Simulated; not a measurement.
Ionisation ladder of dysprosium, from Dy22+ to Dy43+. Each ion is in the ground configuration listed by NIST, and IE = E(next ion) - E(this ion). Calculated with a radial shooting solver on a logarithmic mesh with Libxc functionals: scalar-relativistic Kohn-Sham, BLYP, spin-polarised, spherical densities, finite nucleus; open shells are filled with parallel spins first (spin-orbit coupling, left out, can overturn this in heavy ions); Fermi nuclear charge, rms radius 5.2218 fm.

| species | configuration | IE, Delta-SCF (eV) | -e(HOMO) (eV) | HOMO | IE, NIST (eV) | kind | error (eV) |
|---|---|---|---|---|---|---|---|
| Dy22+ | [Kr] 4d8 | 746.91 | 727.13 | 4d down | 743 | theory | +3.9 |
| Dy23+ | [Kr] 4d7 | 787.44 | 767.44 | 4d down | 786 | theory | +1.4 |
| Dy24+ | [Kr] 4d6 | 828.41 | 808.20 | 4d down | 827 | theory | +1.4 |
| Dy25+ | [Kr] 4d5 | 880.99 | 860.03 | 4d up | 872 | theory | +9.0 |
| Dy26+ | [Kr] 4d4 | 923.98 | 902.78 | 4d up | 924 | theory | 0.0 |
| Dy27+ | [Kr] 4d3 | 967.43 | 946.01 | 4d up | 969 | theory | -1.6 |
| Dy28+ | [Kr] 4d2 | 1011.3 | 989.69 | 4d up | 1014 | theory | -2.7 |
| Dy29+ | [Kr] 4d1 | 1055.5 | 1033.8 | 4d up | 1059 | theory | -3.5 |
| Dy30+ | [Kr] | 1248.3 | 1226.6 | 4p | 1232 | theory | +16.3 |
| Dy31+ | [Ar] 3d10 4s2 4p5 | 1292.8 | 1271.2 | 4p down | 1275 | theory | +17.8 |
| Dy32+ | [Ar] 3d10 4s2 4p4 | 1337.0 | 1315.5 | 4p down | 1325 | theory | +12.0 |
| Dy33+ | [Ar] 3d10 4s2 4p3 | 1394.2 | 1371.8 | 4p up | 1371 | theory | +23.2 |
| Dy34+ | [Ar] 3d10 4s2 4p2 | 1440.3 | 1417.9 | 4p up | 1468 | theory | -27.7 |
| Dy35+ | [Ar] 3d10 4s2 4p1 | 1485.9 | 1463.9 | 4p up | 1520 | theory | -34.1 |
| Dy36+ | [Ar] 3d10 4s2 | 1647.5 | 1625.6 | 4s | 1638 | theory | +9.5 |
| Dy37+ | [Ar] 3d10 4s1 | 1699.9 | 1677.4 | 4s up | 1691.7 | semi-emp. | +8.2 |
| Dy38+ | [Ar] 3d10 | 2898.0 | 2845.7 | 3d | 2882 | theory | +16.0 |
| Dy39+ | [Ar] 3d9 | 3005.7 | 2952.9 | 3d down | 2987 | theory | +18.7 |
| Dy40+ | [Ar] 3d8 | 3114.6 | 3061.3 | 3d down | 3098 | theory | +16.6 |
| Dy41+ | [Ar] 3d7 | 3224.4 | 3170.7 | 3d down | 3217 | theory | +7.4 |
| Dy42+ | [Ar] 3d6 | 3335.1 | 3281.0 | 3d down | 3331 | theory | +4.1 |
| Dy43+ | [Ar] 3d5 | 3478.7 | 3422.5 | 3d up | 3445 | theory | +33.7 |

Reference values: NIST Atomic Spectra Database (exp. = measured, semi-emp. = semi-empirical, theory = theoretical value adopted there). The ionisation energy per charge of the ion left behind rises most, in proportion, at Dy38+ ([Ar] 3d10), from 44.734 to 74.307 eV. Open shells are spherical and high-spin; term and fine-structure splittings are not resolved. Spin-orbit splitting is averaged out at the scalar-relativistic level.

Cost: 23 timed runs behind this needed 0.14 to 0.2 s of wall time each (median 0.18 s), on one thread (processor not recorded).
